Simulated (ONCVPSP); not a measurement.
**PBEsol ONCV dataset for lanthanum (La), scalar-relativistic all-electron reference.**

lanthanum (La), optimised norm-conserving Vanderbilt (ONCV), made with ONCVPSP 4.0.1 (PBEsol, scalar-relativistic). Core [Kr] 4d10, reference 4f1 5s2 5p6 6s2. Waves: 5s+6s: rc 2.65 bohr, ncon 3, nbas 8, qcut 4.4 1/bohr, 2 projectors; 5p: rc 2.40 bohr, ncon 4, nbas 7, qcut 7.3 1/bohr, 2 projectors, debl 1 Ha; d scattering state at 0.23 Ha: rc 2.10 bohr, ncon 4, nbas 7, qcut 4.4 1/bohr, 2 projectors, debl 3.3 Ha; 4f: rc 2.00 bohr, ncon 3, nbas 7, qcut 7.1 1/bohr, 2 projectors, debl 0.7 Ha. Local part: polynomial inside 1.60 bohr (lpopt 5, dvloc0 3 Ha). Core correction: none.

Q: Does the generator finish with these settings?

A: No. ONCVPSP 4.0.1 stopped with "sratom123: lschfb convergence ERROR n,l,iter= 4 3 4": the all-electron bound-state solver failed for one shell.

The ONCVPSP run behind this lasted 0.05 s of wall time on one thread (processor not recorded).
